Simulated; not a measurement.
C₂H₄BFO₂ (`OC1(O)CB1F`) at its PBE0-D4/def2-TZVP geometry, where that method's forces vanish. The species carries charge 0 and has multiplicity 1.

```xyz
10

O    -0.7407   -0.6931   -1.3453
C    -0.3268    0.2038   -0.3743
O     0.0131    1.4696   -0.8230
C     0.5767   -0.3867    0.7712
B    -0.8598    0.0472    1.0502
F    -1.8191    0.1702    1.9245
H     0.0339   -1.0418   -1.8027
H     0.8998    1.4415   -1.2024
H     0.8169   -1.4457    0.6993
H     1.4060    0.2351    1.1024
```

Q: What forces (eV/Å) does ωB97M-V/def2-TZVPP give on these atoms? (Estimate.)

A: the program gave:
```
O1   0.023 -0.199 -0.234
C2  -0.085 -0.032  0.265
O3   0.169  0.220 -0.134
C4   0.195 -0.089  0.076
B5   0.096 -0.007 -0.114
F6  -0.159  0.021  0.146
H7  -0.068  0.022  0.025
H8  -0.071  0.014  0.023
H9  -0.031  0.079 -0.014
H10 -0.070 -0.030 -0.039
```

Wall times of runs on this molecule (10 atoms): PBE0-D4/def2-TZVPP single point, 2.5 s; PBE0-D4/def2-TZVP vibrational analysis, 1.8 min. They ran on 4 threads of Arm Neoverse V1 (where recorded). Some hosts were shared with other jobs. The program was a development build.
